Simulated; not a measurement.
Reaction (cleavage of the Si–B bond): `C[SiH]([SiH3])BO` + H–F → `C[SiH](F)[SiH3]` + `BO`

Computed with an electronic-structure code on PBE0-D4/def2-TZVP structures; ΔE is electronic, products minus reactants. CBS: MP2 limit from def2 TZ/QZ plus the TZ coupled-cluster correction, frozen cores. This one scheme is used for every species. Functionals use def2-TZVPP. B3LYP here is the variant with VWN-RPA as its local correlation; programs differ in this. HSE06 is defined as in plane-wave codes. One conformer a species, not always the lowest.

```
             level  ΔE (kJ/mol)  difference from CCSD(T)/CBS
       LDA (SPW92)       -130.9                         16.0
            PBE-D4       -129.5                         17.4
         revPBE-D4       -126.5                         20.4
           BLYP-D4       -148.6                         -1.7
         r2SCAN-D4       -148.8                         -1.9
            B97M-V       -152.6                         -5.7
           PBE0-D4       -134.5                         12.4
          B3LYP-D4       -152.4                         -5.5
        r2SCANh-D4       -148.9                         -2.0
        r2SCAN0-D4       -149.2                         -2.3
          HSE06-D4       -134.2                         12.7
          BHLYP-D4       -161.8                        -14.9
           ωB97M-V       -154.2                         -7.3
          PBE-QIDH       -145.3                          1.6
               PBE       -134.9                         12.0
              BLYP       -158.9                        -12.0
            r2SCAN       -150.6                         -3.7
              PBE0       -139.5                          7.4
             B3LYP       -161.0                        -14.1
           r2SCANh       -150.8                         -3.9
           r2SCAN0       -151.3                         -4.4
             HSE06       -139.0                          7.9
             BHLYP       -169.6                        -22.7
         CAM-B3LYP       -166.2                        -19.3
           LC-ωPBE       -148.6                         -1.7
RPA@PBE/def2-TZVPP       -147.2                         -0.3
       HF/def2-SVP       -166.7                        -19.8
      MP2/def2-SVP       -143.3                          3.6
  CCSD(T)/def2-SVP       -138.6                          8.3
     HF/def2-TZVPP       -183.1                        -36.2
    MP2/def2-TZVPP       -149.7                         -2.8
SCS-MP2/def2-TZVPP       -157.3                        -10.4
   CCSD/def2-TZVPP       -151.2                         -4.3
CCSD(T)/def2-TZVPP       -146.1                          0.8
     HF/def2-QZVPP       -185.6                        -38.7
    MP2/def2-QZVPP       -151.1                         -4.2
SCS-MP2/def2-QZVPP       -158.5                        -11.6
      HF/CBS(def2)       -186.0                        -39.1
     MP2/CBS(def2)       -150.6                         -3.7
    CCSD/CBS(def2)       -152.0                         -5.1
       CCSD(T)/CBS       -146.9                            0
```

Largest T1 diagnostic among the species: 0.014.

From BLYP to BHLYP (50 % exact exchange), in def2-TZVPP and without D4, ΔE moves by −10.8 kJ/mol. At CCSD(T), def2-SVP lies +8.3 kJ/mol from the extrapolated value and def2-TZVPP +0.9 kJ/mol. The D4 term adds +8.6 kJ/mol with B3LYP and +5.0 kJ/mol with PBE0; it sums over pairs of atoms, weighted by their polarisabilities, and B3LYP, whose exchange is more repulsive, gets the larger term.

CCSD(T)/CBS has its own doubt, a few kJ/mol and more with outer-core shells, so smaller differences from it don't rank the levels.

Wall-clock times of runs on species here (2 to 14 atoms): HSE06-D4/def2-TZVPP single point, 0.86 s on 2 threads; BHLYP-D4/def2-TZVPP single point (4 runs), 0.2 to 2.1 s each on 2 to 4 threads; B3LYP-D4/def2-TZVPP single point (4 runs), 0.25 to 3.8 s each on 2 to 4 threads; r2SCANh-D4/def2-TZVPP single point (4 runs), 0.45 to 3.6 s each on 2 to 4 threads; PBE0-D4/def2-TZVP relaxation (4 runs), 0.76 to 17 s each on 2 to 4 threads; PBE0-D4/def2-TZVP vibrational analysis (4 runs), 1.2 s to 2.1 min each on 2 to 4 threads. They ran on Intel Xeon 6975P-C or Intel Xeon Platinum 8488C (where recorded). Some hosts were shared, so the times are rough. The program was a development build.
